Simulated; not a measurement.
The numbers below are computed, except where a source is named.
Initial-state core-level shifts of the rutherfordium ion Rf+ when its valence configuration changes from [Rn] 5f14 6d1 7s2. Level of theory: Dirac Kohn-Sham, PBE, spin-unpolarised, spherical densities, finite nucleus; open shells fill j = l - 1/2 first; Fermi nuclear charge, rms radius 5.95 fm (estimated from 0.836 A^(1/3) + 0.57 fm) (a radial shooting solver on a logarithmic mesh with Libxc functionals). Shifts are changes of the shell-averaged eigenvalues in eV (positive: less bound); the change of the density at the nucleus, which sets a Mossbauer isomer shift, is in e/bohr^3, on a base of 1.719e+07.

| valence | 2s | 3s | 4d | 5s | density at nucleus |
|---|---|---|---|---|---|
| 5f12 6d3 7s2 | -12.988 | -14.012 | -13.822 | -13.463 | +853 |
| 5f14 6d1 7s1 7p1 | -1.167 | -1.165 | -1.168 | -1.168 | -499 |
| 5f13 6d2 7s2 | -6.408 | -6.889 | -6.813 | -6.664 | +419 |
| 5f14 6d2 7s1 | +1.593 | +1.568 | +1.567 | +1.572 | -635 |
| 5f14 6d0.5 7s2 7p0.5 | -1.462 | -1.446 | -1.446 | -1.447 | +97 |
| 5f12 6d3 7s1 7p1 | -14.095 | -15.123 | -14.936 | -14.576 | +273 |
| 5f13 6d4 | -3.061 | -3.588 | -3.519 | -3.366 | -893 |
| 5f12 6d0.5 7s2 7p2.5 | -21.611 | -22.532 | -22.310 | -21.912 | +1470 |
| 5f14 6d1.5 7s1 7p0.5 | +0.238 | +0.226 | +0.223 | +0.226 | -570 |

Time and hardware: 10 timed runs behind this needed 0.15 to 0.18 s of wall time each (median 0.17 s), on one thread (processor not recorded).
